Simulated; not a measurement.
The mean radii <r> (bohr) of the occupied orbitals of an atom or ion are listed with their occupations. All-electron calculation, scalar-relativistic Kohn-Sham, LDA (Slater exchange, VWN5 correlation), spin-polarised, spherical densities, finite nucleus; Fermi nuclear charge, rms radius of each element as measured or else 0.836 A^(1/3) + 0.57 fm. Program: a radial shooting solver on a logarithmic mesh with Libxc functionals.

orbital  occ.      <r>
1s up       1  0.01505
1s down     1  0.01505
2s up       1  0.06329
2s down     1  0.06329
2p up       3  0.05801
2p down     3  0.05801
3s up       1   0.1633
3s down     1   0.1633
3p up       3   0.1660
3p down     3   0.1660
3d up       5   0.1506
3d down     5   0.1506
4s up       1   0.3567
4s down     1   0.3567
4p up       3   0.3816
4p down     3   0.3815
4d up       5   0.3983
4d down     5   0.3981
4f up       7   0.4052
4f down     7   0.4046
5s up       1   0.7572
5s down     1   0.7558
5p up       3   0.8452
5p down     3   0.8442
5d up       5   0.9852
5d down     2   0.9862

Name the element and its charge. Open shells, if any, are filled with parallel spins first.

Answer. Z = 86, radon, charge +11: Rn11+ in [Xe] 4f14 5d7. The 1s radius gives Z: for a bare nucleus <r> = (2 gamma + 1)/(2Z) with gamma = sqrt(1 - (Z/c)^2), 0.01487 bohr for Z = 86, and screening makes it slightly larger (0.01505 here). The occupations add up to 75, and the charge is Z minus that.

The run behind this needed 0.28 s on one thread (processor not recorded).
